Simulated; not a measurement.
Results of a calculation; reference values are marked as such.
Valence configurations of the californium ion Cf2+ (all share [Rn]). Code: a radial shooting solver on a logarithmic mesh with Libxc functionals. Model: scalar-relativistic Kohn-Sham, LDA (Slater exchange, Perdew-Wang correlation), spin-polarised, spherical densities, finite nucleus; open shells are filled with parallel spins first (spin-orbit coupling, left out, can overturn this in heavy ions); Fermi nuclear charge, rms radius 5.84 fm (estimated from 0.836 A^(1/3) + 0.57 fm). Energies are relative to 5f10; eigenvalues in eV for spin up.

valence,E (eV),moment (Bohr magnetons),e(5f),e(6d),e(7p),e(7s)
5f10,0.000,4,-19.502,-,-,-
5f9.5 7s0.5,1.244,5,-22.482,-,-,-16.880
5f9 7s1,3.256,6,-25.583,-,-,-17.927
5f9.5 7p0.5,4.150,5,-23.272,-,-11.582,-
5f9 6d1,4.764,6,-23.937,-15.379,-,-
5f9 6d0.5 7p0.5,7.006,6,-25.541,-16.529,-11.927,-
5f9 7p1,9.392,6,-27.132,-,-12.670,-
5f8 7s1 7p1,16.835,8,-33.643,-,-13.809,-20.666

NIST lists [Rn] 5f10 as the ground configuration; this level of theory agrees among the configurations tried. The energies are those of spherical high-spin densities, not of single terms.

Time and hardware: 8 timed runs behind this needed 0.36 to 0.39 s of wall time each (median 0.38 s), on one thread (processor not recorded).
